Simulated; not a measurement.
Reactions of Cl2FGa (`[F][Ga]([Cl])[Cl]`).

Program: an electronic-structure code. Geometries: PBE0-D4/def2-TZVP. ΔE: electronic, gas phase. CCSD(T)/CBS adds triple-zeta CCSD(T) − MP2 to the extrapolated MP2 energy (def2 sets, frozen cores). This one scheme is used for every species. Elements past krypton have def2 core potentials. For Br, Ga, W outer-core shells are correlated without core-valence functions, which leaves a few kJ/mol of doubt a bond. Scalar relativity is left out up to krypton. Each species was taken in one conformer, which may not be the lowest.

(1) Order these by ΔE at CCSD(T)/CBS, lowest first. (Estimate.)
A. `[F][Ga]([Cl])[Cl]` + `C=C` → `C=[CH][Ga]([Cl])[Cl]` + H–F
B. `[F][Ga]([Cl])[Cl]` + `[O]=[W]([F])([F])([F])[Cl]` → `[Cl][Ga]([Cl])[Cl]` + `[O]=[W]([F])([F])([F])[F]`
C. `[F][Ga]([Cl])[Cl]` + HBr → `[F][Ga]([Cl])[Br]` + HCl
D. `[F][Ga]([Cl])[Cl]` + H₂O → `[OH][Ga]([Cl])[Cl]` + H–F

Largest T1 diagnostic: 0.021, for `[O]=[W]([F])([F])([F])[Cl]`.

Results:

(1) B (-13.2 kcal/mol), C (-3.2 kcal/mol), D (+3.7 kcal/mol), A (+13.0 kcal/mol).

Wall-clock times of runs on species here (2 to 8 atoms): PBE0-D4/def2-TZVP relaxation (12 runs), 0.65 to 46 s each; PBE0-D4/def2-TZVP vibrational analysis (11 runs), 0.8 s to 2.8 min each. They ran on 2 to 4 threads of AMD EPYC 7R13 or Arm Neoverse V2 (where recorded). Some hosts were shared, so the times are rough. The program was a development build.
